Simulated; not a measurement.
Reaction (hydrogenolysis of a B–N bond): `COB(C)N` + H₂ → `CBOC` + NH₃

Program: an electronic-structure code. Geometries: PBE0-D4/def2-TZVP. ΔE: electronic, gas phase. CCSD(T)/CBS is the MP2 limit (def2-TZVPP, def2-QZVPP) plus CCSD(T) − MP2 in def2-TZVPP, frozen cores. This one scheme is used for every species. DFT in def2-TZVPP. B3LYP here is the variant with VWN-RPA as its local correlation; programs differ in this. One conformer a species, not always the lowest.

```tsv
level	ΔE (kJ/mol)
B3LYP-D4	83.3
CCSD/def2-TZVPP	77.9
```

Task: What does CCSD(T)/CBS give? (Best estimate.)

Result: Computed: +81.2 kJ/mol. The listed levels differ from it by 2.1, -3.3 kJ/mol.

Largest T1 diagnostic among the species: 0.012.

In def2-TZVPP, CCSD(T) changes the Hartree–Fock value by +13.1 kJ/mol (the triples alone add +2.9 kJ/mol) and MP2 changes it by +18.5 kJ/mol. From BLYP to BHLYP (50 % exact exchange), in def2-TZVPP and without D4, ΔE moves by +4.4 kJ/mol.

CCSD(T)/CBS has its own doubt, a few kJ/mol and more with outer-core shells, so smaller differences from it don't rank the levels.

Wall times of runs on species here (2 to 13 atoms): PBE0-D4/def2-TZVPP single point (4 runs), 0.05 to 3.6 s each; PBE0-D4/def2-TZVP vibrational analysis (4 runs), 0.15 s to 2.5 min each. They ran on 2 to 4 threads of AMD EPYC 7R13 or Intel Xeon Platinum 8488C (where recorded). Some hosts were shared with other jobs. The program was a development build.
